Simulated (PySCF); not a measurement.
B(H)3(CO) (CH3BO), SMILES B.[C-]#[O+] (of its parts, which are bonded in the computed structure), neutral, multiplicity 1. Geometry: PBE-D3(BJ)/def2-TZVP. The isomer is the one that the SMILES or the coordinates give; other isomers of the formula were not compared.

TDDFT-PBE/def2-SVPD run with PySCF puts the lowest singlet excitations at 5.68, 5.97, 5.97, 7.77, 7.77, 7.81 eV.

Q: What are the lowest excitation roots from PySCF with ADC(2)/aug-cc-pVDZ? (An estimate is asked for; the answer gives what the named calculation found.)

A: 7.26, 7.32, 7.32, 8.08, 8.85, 8.85 eV. S1 differs by 1.59 eV (second minus first; roots are paired by order, and the bases may differ).
